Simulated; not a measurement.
All-electron atom: Md14+ in [Hg] 5f6 6p1. All-electron calculation, scalar-relativistic Kohn-Sham, PBE, spin-unpolarised, spherical densities, point nucleus. Program: a radial shooting solver on a logarithmic mesh with Libxc functionals.

Radial electron density D(r) = 4 pi r^2 rho(r):

```
   r/bohr * D(r) (the largest magnitude, 204, reaches the edge; | marks zero)
  0.00134 |             *
 0.001547 |               *
 0.001787 |                  *
 0.002048 |                    *
 0.002365 |                       *
 0.002731 |                          *
 0.003129 |                             *
 0.003613 |                                *
 0.004173 |                                   *
 0.004819 |                                     *
 0.005521 |                                       *
 0.006377 |                                        *
 0.007364 |                                        *
 0.008505 |                                       *
 0.009744 |                                      *
  0.01125 |                                    *
    0.013 |                                   *
  0.01501 |                                  *
   0.0172 |                                   *
  0.01986 |                                      *
  0.02293 |                                          *
  0.02628 |                                               *
  0.03035 |                                                   *
  0.03505 |                                                      *
  0.04047 |                                                     *
  0.04637 |                                                  *
  0.05355 |                                              *
  0.06185 |                                           *
  0.07142 |                                            *
  0.08183 |                                               *
   0.0945 |                                                    *
   0.1091 |                                                     *
    0.125 |                                                 *
   0.1444 |                                         *
   0.1668 |                                   *
   0.1926 |                                  *
   0.2207 |                                     *
   0.2548 |                                       *
   0.2943 |                                    *
   0.3399 |                           *
   0.3894 |                   *
   0.4497 |              *
   0.5194 |             *
   0.5998 |             *
   0.6872 |           *
   0.7936 |         *
   0.9166 |      *
     1.05 |   *
    1.213 | *
    1.401 |*
    1.617 *
    1.853 *
     2.14 *
    2.472 *
    2.854 *
     3.27 *
```

D(r) has 4 maxima, at r = 0.00696, 0.0368, 0.104, 0.251 bohr, and minima at 0.0148, 0.0649, 0.181 bohr, inside which lie 1.81, 10.68, 30.15 electrons.

Cost: the run behind this took 0.2 s of wall time on one thread (processor not recorded).
